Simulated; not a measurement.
Values are calculated unless marked as measured or tabulated.
Pm2+, configuration [Xe] 4f5.

Level of theory: scalar-relativistic Kohn-Sham, LDA (Slater exchange, Perdew-Wang correlation), spin-polarised, spherical densities, finite nucleus; open shells are filled with parallel spins first (spin-orbit coupling, left out, can overturn this in heavy ions); Fermi nuclear charge, rms radius 4.962 fm (a radial shooting solver on a logarithmic mesh with Libxc functionals).

Energy parts (eV):
part                      energy
total                 -272452.37
kinetic                290492.67
electron-nucleus      -661883.22
Hartree                104963.82
exchange-correlation    -6025.63

Orbitals (lengths in bohr, moments of r in powers of bohr; <r^-3> diverges for s and p1/2; r(max) is where P^2 peaks):
orbital,occ.,eigenvalue (eV),<r^-3>,<1/r>,<r^4>,r(max)
1s down,1,-44986.08,-,67.36,1.421e-06,0.01480
1s up,1,-44986.08,-,67.36,1.421e-06,0.01480
2s up,1,-7325.906,-,15.58,0.0002301,0.08387
2s down,1,-7325.860,-,15.58,0.0002301,0.08387
2p up,3,-6547.356,9568,14.66,0.0001698,0.06763
2p down,3,-6547.325,9568,14.66,0.0001698,0.06763
3s up,1,-1607.318,-,5.685,0.009137,0.2389
3s down,1,-1605.812,-,5.689,0.009115,0.2388
3p up,3,-1362.753,1961,5.369,0.009540,0.2340
3p down,3,-1361.260,1964,5.373,0.009512,0.2339
3d up,5,-1026.362,267.3,5.098,0.007744,0.1917
3d down,5,-1025.190,267.7,5.101,0.007710,0.1916
4s up,1,-330.7144,-,2.388,0.2303,0.5522
4s down,1,-327.0112,-,2.388,0.2302,0.5519
4p up,3,-250.4173,431.6,2.198,0.3026,0.5763
4p down,3,-246.7170,431.5,2.198,0.3029,0.5760
4d up,5,-136.9280,48.53,1.924,0.4968,0.6028
4d down,5,-133.2598,48.47,1.923,0.5008,0.6024
5s up,1,-56.0610,-,0.9265,7.846,1.284
5s down,1,-53.8851,-,0.9134,8.280,1.294
5p up,3,-36.5735,59.63,0.7830,15.31,1.456
5p down,3,-34.8953,56.53,0.7673,16.54,1.474
4f up,5,-16.5320,5.639,1.325,5.629,0.6367
5d up,0,-14.0345,3.204,0.5089,90.97,2.046
6s up,0,-13.7206,-,0.3605,281.4,3.206
4f down,0,-13.4047,5.342,1.281,8.583,0.6395
6s down,0,-13.3396,-,0.3545,302.0,3.260
5d down,0,-13.2772,2.869,0.4898,104.9,2.112
6p up,0,-9.6587,8.907,0.2953,641.4,3.898
6p down,0,-9.3944,8.526,0.2896,696.8,3.980
5f up,0,-3.8934,0.08180,0.1721,5516,6.156
5f down,0,-3.8260,0.1001,0.1702,6099,6.387

The highest occupied level is 4f up at -16.532 eV. Spin moment in Bohr magnetons: 5. The density falls to 0.001 e/bohr^3 at r = 3.55 bohr. The spin density at the nucleus is -0.425 e/bohr^3 (1s 0.010, 2s -0.615, 3s -7.577, 4s -0.230, 5s 7.986). Summed over all electrons, <r^2> = 41.22 bohr^2, which gives a Langevin (diamagnetic) susceptibility term of -32.6 x 10^-6 cm^3/mol. The electron density at the nucleus is 5.117e+05 e/bohr^3 (large components only).

Timing: the run behind this took 0.38 s of wall time on one thread (processor not recorded).
